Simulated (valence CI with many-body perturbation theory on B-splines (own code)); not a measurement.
Values are calculated unless marked as measured or tabulated.
Energy levels of Bk⁷⁵⁺

Level of theory: configuration interaction combined with many-body perturbation theory (CI+MBPT): four valence electrons over a frozen Dirac-Fock core [Ar], radial functions for each j: 9 s, 9 p, 10 d, 8 f, 5 g, 3 h, 1 i, with the one-electron correlation potential Σ1 (screened to all orders), the two-electron term Σ2, the three-electron term Σ3, Breit, model QED; selected single and double excitations, second order for the rest (own B-spline code, finite nucleus).

The last digits are not significant, and no measured levels were compared; by estimate large intervals hold to a few tenths of a per cent, small ones and those within an open d or f shell to about a per cent. The list stops below the first excitations out of the core. Only levels of the ground parity were solved; by the run's estimate the other parity begins above the list, which can be wrong where configurations are misplaced.

Levels 1 to 5 of 5, with energies above the lowest level, (3d3/2^4) J=0. "Leading %" is the weight of the configuration and term that name the level; weights of strongly mixed levels are sums over their largest components and can fall short. In the jj column 3d3/2^4 stands for four electrons in 3d with j = 3/2.

```
No.  Configuration  Term  J  E (cm⁻¹)  Leading %             Leading jj  Second component
  1            3d4    3P  0         0         62        3d3/2^4 (100 %)       22 % 3d4 5D
  2            3d4    5D  1   1995100         52  3d3/2^3 3d5/2 (100 %)       48 % 3d4 3P
  3            3d4    1G  4   2112500         27  3d3/2^3 3d5/2 (100 %)       27 % 3d4 3F
  4            3d4    1D  2   2176500         22   3d3/2^3 3d5/2 (99 %)       21 % 3d4 5D
  5            3d4    3F  3   2208600         32  3d3/2^3 3d5/2 (100 %)       20 % 3d4 3G
```

The ionisation energy to 3d3 2D_3/2 of the next ion comes out as 9880.9 eV (NIST: 9880 ± 100 eV (theoretical)). All 5 levels together are meant to be complete up to 2814100 cm⁻¹.

Run time: the run behind this took 39 s (wall time) on one thread of Arm Neoverse V2. The host was shared with other jobs.
